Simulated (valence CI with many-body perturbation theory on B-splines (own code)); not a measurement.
Bh2+: electric-dipole lines

Level of theory: relativistic CI+MBPT: five valence electrons over a frozen Dirac-Fock core [Rn] 5f14, a basis of 7 s, 7 p, 8 d, 6 f, 4 g, 1 h functions for each j, with the one-electron correlation potential Σ1, the two-electron term Σ2, the three-electron term Σ3, Breit, model QED; selected CI, second order for the rest, scaled by the run's own slope (own B-spline code, finite nucleus).

No measured spectrum was set against this ion. As an estimate, terms of the open shell hold to 2 to 4 % of their energy, and close levels can change places; different configurations can be misplaced against each other by 1,000 to 8,000 cm⁻¹. Among the levels kept, up to 2400 cm⁻¹ of a level comes from second order outside the variational space, and about a tenth of that is noise between levels of different J, which matters for small intervals.

Lines 251 to 300 of 589 in falling wavelength, among levels below 93959 cm⁻¹, chosen from the strongest by gf and those to the six lowest levels. Wavelengths and rates use the calculated energies, so an error of 2000 cm⁻¹ moves a line at 1675 Å by 3.4 % and its rate by three times that or more. Electric multipoles are in the length gauge, E1 and E2 with the static RPA response of the core. Weak lines are less certain than strong ones. Lines between different terms over intervals too small for the method are left out, as are lines whose strength nearly cancels. Where a level lies close to another of its J and parity, the split of strength between their lines is uncertain. The highest levels of a list are the least certain.

Levels are named by their leading jj configuration (3d3/2^4 stands for four electrons in 3d with j = 3/2), which in mixed levels can hold well under half, so a name can repeat and another be missing. Letters in brackets count levels of one name in rising energy.

| λ vac (Å) | Upper | Lower | A (s⁻¹) | S (a.u.) with core polarisation | S without |
| --- | --- | --- | --- | --- | --- |
| 1675 | (6d3/2 6d5/2^2 7s 7p1/2) J=5/2 [e] | (6d3/2^2 6d5/2^2 7s) J=5/2 [b] | 5.04e+07 | 7.02e-01 | 8.93e-01 |
| 1675 | (6d3/2 6d5/2^2 7s 7p1/2) J=5/2 [b] | (6d3/2^2 6d5/2^3) J=5/2 [a] | 5.78e+07 | 8.04e-01 | 1.05e+00 |
| 1674 | (6d3/2^2 6d5/2 7s 7p3/2) J=3/2 [a] | (6d3/2 6d5/2^2 7s^2) J=3/2 | 4.65e+07 | 4.31e-01 | 5.48e-01 |
| 1668 | (6d3/2^2 6d5/2 7s 7p1/2) J=5/2 [d] | (6d3/2^2 6d5/2 7s^2) J=3/2 | 8.18e+07 | 1.12e+00 | 1.46e+00 |
| 1667 | (6d3/2^2 6d5/2^2 7p1/2) J=7/2 [a] | (6d3/2^3 6d5/2 7s) J=7/2 [a] | 1.37e+08 | 2.50e+00 | 3.18e+00 |
| 1667 | (6d3/2^4 7p3/2) J=3/2 | (6d3/2^3 6d5/2 7s) J=5/2 [b] | 8.71e+07 | 7.96e-01 | 9.79e-01 |
| 1662 | (6d3/2^2 6d5/2 7s 7p1/2) J=1/2 [a] | (6d3/2^3 6d5/2 7s) J=3/2 [a] | 2.75e+08 | 1.25e+00 | 1.59e+00 |
| 1661 | (6d3/2^2 6d5/2^2 7p1/2) J=7/2 [b] | (6d3/2^3 6d5/2 7s) J=9/2 | 5.00e+07 | 9.05e-01 | 1.14e+00 |
| 1658 | (6d3/2^2 6d5/2 7s 7p1/2) J=5/2 [e] | (6d3/2^3 6d5/2 7s) J=5/2 [b] | 5.09e+07 | 6.87e-01 | 9.07e-01 |
| 1657 | (6d3/2 6d5/2^2 7s 7p1/2) J=9/2 [b] | (6d3/2^2 6d5/2^2 7s) J=9/2 [b] | 1.88e+08 | 4.22e+00 | 5.46e+00 |
| 1657 | (6d3/2^2 6d5/2 7s 7p1/2) J=7/2 [d] | (6d3/2^2 6d5/2 7s^2) J=5/2 [a] | 2.21e+07 | 3.98e-01 | 5.06e-01 |
| 1657 | (6d3/2^2 6d5/2^2 7p1/2) J=7/2 [d] | (6d3/2^2 6d5/2^2 7s) J=7/2 [a] | 7.16e+07 | 1.29e+00 | 1.67e+00 |
| 1654 | (6d3/2 6d5/2^2 7s 7p1/2) J=9/2 [a] | (6d3/2^2 6d5/2^2 7s) J=9/2 [a] | 1.81e+08 | 4.05e+00 | 5.25e+00 |
| 1653 | (6d3/2^2 6d5/2 7s 7p1/2) J=5/2 [e] | (6d3/2^3 6d5/2 7s) J=7/2 [c] | 3.26e+07 | 4.35e-01 | 5.86e-01 |
| 1653 | (6d3/2^2 6d5/2 7s 7p3/2) J=3/2 [b] | (6d3/2^2 6d5/2^2 7s) J=5/2 [b] | 2.89e+07 | 2.58e-01 | 3.04e-01 |
| 1652 | (6d3/2^2 6d5/2 7s 7p1/2) J=3/2 [f] | (6d3/2^3 6d5/2 7s) J=5/2 [b] | 5.17e+07 | 4.60e-01 | 5.92e-01 |
| 1652 | (6d3/2 6d5/2 7s^2 7p1/2) J=3/2 | (6d3/2^2 6d5/2 7s^2) J=1/2 | 1.13e+08 | 1.01e+00 | 1.30e+00 |
| 1651 | (6d3/2 6d5/2^2 7s 7p1/2) J=5/2 [f] | (6d3/2^2 6d5/2^2 7s) J=7/2 [b] | 2.76e+07 | 3.68e-01 | 4.76e-01 |
| 1651 | (6d3/2^3 6d5/2 7p1/2) J=3/2 | (6d3/2^3 7s^2) J=3/2 | 4.12e+06 | 3.66e-02 | 4.58e-02 |
| 1647 | (6d3/2^2 6d5/2 7s 7p1/2) J=9/2 [d] | (6d3/2^3 6d5/2 7s) J=9/2 | 2.66e+08 | 5.86e+00 | 7.44e+00 |
| 1646 | (6d3/2^2 6d5/2^2 7p1/2) J=3/2 [b] | (6d3/2^4 6d5/2) J=5/2 | 4.53e+07 | 3.99e-01 | 4.98e-01 |
| 1646 | (6d3/2^2 6d5/2^2 7p1/2) J=11/2 [c] | (6d3/2^2 6d5/2^2 7s) J=9/2 [b] | 2.28e+07 | 6.03e-01 | 7.43e-01 |
| 1643 | (6d3/2^2 6d5/2^2 7p1/2) J=7/2 [d] | (6d3/2^2 6d5/2^2 7s) J=9/2 [a] | 2.25e+07 | 3.94e-01 | 5.04e-01 |
| 1639 | (6d3/2^2 6d5/2^2 7p1/2) J=7/2 [b] | (6d3/2^4 6d5/2) J=5/2 | 6.83e+07 | 1.19e+00 | 1.52e+00 |
| 1639 | (6d3/2^2 6d5/2 7s 7p1/2) J=5/2 [e] | (6d3/2^3 6d5/2 7s) J=7/2 [b] | 4.05e+07 | 5.28e-01 | 6.76e-01 |
| 1638 | (6d3/2 6d5/2^2 7s 7p1/2) J=3/2 [a] | (6d3/2^2 6d5/2 7s^2) J=3/2 | 6.43e+07 | 5.58e-01 | 7.18e-01 |
| 1638 | (6d3/2 6d5/2^2 7s 7p1/2) J=11/2 | (6d3/2^2 6d5/2^2 7s) J=11/2 [a] | 5.97e+07 | 1.55e+00 | 2.10e+00 |
| 1636 | (6d3/2 6d5/2^2 7s 7p1/2) J=5/2 [f] | (6d3/2^2 6d5/2^2 7s) J=5/2 [b] | 6.81e+07 | 8.83e-01 | 1.11e+00 |
| 1635 | (6d3/2 6d5/2^2 7s 7p1/2) J=7/2 [c] | (6d3/2^2 6d5/2^3) J=5/2 [a] | 4.58e+07 | 7.91e-01 | 1.03e+00 |
| 1635 | (6d3/2^3 7s 7p1/2) J=1/2 | (6d3/2^4 7s) J=1/2 | 7.13e+08 | 3.08e+00 | 3.87e+00 |
| 1632 | (6d3/2 6d5/2^2 7s 7p1/2) J=5/2 [a] | (6d3/2^2 6d5/2 7s^2) J=3/2 | 5.14e+07 | 6.62e-01 | 8.58e-01 |
| 1632 | (6d3/2^3 6d5/2 7p1/2) J=7/2 | (6d3/2^3 6d5/2 7s) J=5/2 [a] | 3.97e+07 | 6.82e-01 | 8.73e-01 |
| 1631 | (6d3/2^2 6d5/2 7s 7p3/2) J=9/2 | (6d3/2^2 6d5/2^2 7s) J=9/2 [b] | 2.53e+07 | 5.43e-01 | 6.94e-01 |
| 1630 | (6d3/2^2 6d5/2 7s 7p1/2) J=3/2 [d] | (6d3/2^3 6d5/2 7s) J=5/2 [a] | 1.40e+08 | 1.20e+00 | 1.55e+00 |
| 1629 | (6d3/2^3 6d5/2 7p3/2) J=3/2 [b] | (6d3/2^2 6d5/2^2 7s) J=5/2 [a] | 3.03e+07 | 2.59e-01 | 3.29e-01 |
| 1628 | (6d3/2^2 6d5/2^2 7p1/2) J=11/2 [c] | (6d3/2^2 6d5/2^2 7s) J=11/2 [a] | 4.10e+07 | 1.05e+00 | 1.38e+00 |
| 1626 | (6d3/2^2 6d5/2 7s 7p1/2) J=7/2 [e] | (6d3/2^3 6d5/2 7s) J=5/2 [b] | 4.83e+07 | 8.19e-01 | 1.04e+00 |
| 1621 | (6d3/2^2 6d5/2^2 7p1/2) J=11/2 [b] | (6d3/2^2 6d5/2 7s^2) J=9/2 | 1.23e+07 | 3.10e-01 | 3.95e-01 |
| 1621 | (6d3/2^2 6d5/2 7s 7p1/2) J=7/2 [e] | (6d3/2^3 6d5/2 7s) J=7/2 [c] | 1.18e+08 | 1.98e+00 | 2.56e+00 |
| 1620 | (6d3/2^2 7s^2 7p3/2) J=5/2 | (6d3/2^2 6d5/2^2 7s) J=5/2 [b] | 3.98e+07 | 5.01e-01 | 6.50e-01 |
| 1620 | (6d3/2^3 6d5/2 7p3/2) J=3/2 [b] | (6d3/2^2 6d5/2 7s^2) J=1/2 | 5.49e+07 | 4.60e-01 | 5.54e-01 |
| 1620 | (6d3/2^2 6d5/2^2 7p1/2) J=7/2 [b] | (6d3/2^3 6d5/2 7s) J=7/2 [a] | 2.28e+07 | 3.82e-01 | 4.98e-01 |
| 1620 | (6d3/2^3 7s 7p3/2) J=5/2 [a] | (6d3/2^3 6d5/2 7s) J=5/2 [b] | 3.24e+07 | 4.08e-01 | 5.19e-01 |
| 1619 | (6d3/2^2 6d5/2 7s 7p1/2) J=3/2 [c] | (6d3/2^3 7s^2) J=3/2 | 9.44e+07 | 7.91e-01 | 1.05e+00 |
| 1617 | (6d3/2^3 7s 7p3/2) J=1/2 [b] | (6d3/2^3 6d5/2 7s) J=3/2 [b] | 1.26e+08 | 5.25e-01 | 6.63e-01 |
| 1617 | (6d3/2 6d5/2^2 7s 7p1/2) J=9/2 [a] | (6d3/2^2 6d5/2 7s^2) J=9/2 | 9.59e+07 | 2.00e+00 | 2.62e+00 |
| 1617 | (6d3/2 6d5/2^2 7s 7p1/2) J=1/2 [b] | (6d3/2 6d5/2^2 7s^2) J=3/2 | 7.33e+07 | 3.06e-01 | 4.01e-01 |
| 1616 | (6d3/2 6d5/2^2 7s 7p1/2) J=7/2 [a] | (6d3/2^2 6d5/2 7s^2) J=5/2 [a] | 9.30e+07 | 1.55e+00 | 2.02e+00 |
| 1614 | (6d3/2^2 6d5/2 7s 7p1/2) J=3/2 [e] | (6d3/2^2 6d5/2 7s^2) J=5/2 [a] | 3.75e+07 | 3.11e-01 | 4.03e-01 |
| 1613 | (6d3/2^2 6d5/2 7s 7p3/2) J=9/2 | (6d3/2^2 6d5/2^2 7s) J=11/2 [a] | 7.68e+07 | 1.59e+00 | 2.00e+00 |

Time and hardware: the run behind this took 13 min (wall time) on one thread of Intel Xeon at 2.3 GHz. The host was shared, so the time is rough.
